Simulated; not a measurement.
`F[CH2][Zn][F]` + HCl → `[F][Zn][Cl]` + fluoromethane at 500 K and 1 bar (ligand exchange at a Zn–C bond).

Computed with an electronic-structure code on PBE0-D4/def2-TZVP structures; ΔE is electronic, products minus reactants. CBS: MP2 limit from def2 TZ/QZ plus the TZ coupled-cluster correction, frozen cores. This one scheme is used for every species. Scalar relativity is left out up to krypton. Each species was taken in one conformer, which may not be the lowest.

```tsv
species	CCSD(T)/CBS energy (Eh)	H − E (kJ/mol)	S (J/(mol·K))
`F[CH2][Zn][F]`	-2017.23103	114.0	353.7
HCl	-460.38127	32.5	201.9
`[F][Zn][Cl]`	-2338.03728	33.1	300.1
`CF`	-139.63461	122.2	244.8
```

H − E and S are ideal-gas, rigid-rotor, harmonic terms from PBE0-D4/def2-TZVP, for one conformer and one mirror image of each species. 1 Eh = 2625.50 kJ/mol, R = 8.31446 J/(mol·K).

By hand: ΔE, ΔH, ΔS and ΔG.

ΔE = (-2338.03728) + (-139.63461) − (-2017.23103) − (-460.38127) = -0.05959 Eh = -156.5 kJ/mol. Δ(H − E) = 33.1 + 122.2 − 114.0 − 32.5 = 8.8, so ΔH = -147.7 kJ/mol. ΔS = 300.1 + 244.8 − 353.7 − 201.9 = -10.7 J/(mol·K). ΔG = -147.7 − 500 × (-10.7)/1000 = -142.3 kJ/mol.

By hand: the equilibrium constant, and the temperature at which ΔG would vanish if ΔH and ΔS stayed fixed.

log₁₀ K = −ΔG/(RT ln 10) = 14.9. ΔG = 0 at ΔH/ΔS = 13804 K, far beyond where these terms or the molecules hold.

The number of gas molecules stays the same, so ΔS is small and ΔH decides. A doubt of 5 kJ/mol in ΔE shifts log₁₀ K by 0.5 here. Other conformers and mirror images would add mixing entropy, several J/(mol·K) or more a flexible species. These are equilibria of isolated gas molecules and say nothing of rates. Largest T1 diagnostic: 0.016 (customary marks: 0.02 for closed shells, 0.045 for open ones).

Wall-clock times of runs on species here (2 to 6 atoms): PBE0-D4/def2-TZVP relaxation (4 runs), 0.65 to 23 s each; PBE0-D4/def2-TZVP vibrational analysis (4 runs), 1.5 to 56 s each. They ran on 2 to 4 threads of Arm Neoverse V1 (where recorded). Some hosts were shared, and the program was a development build.
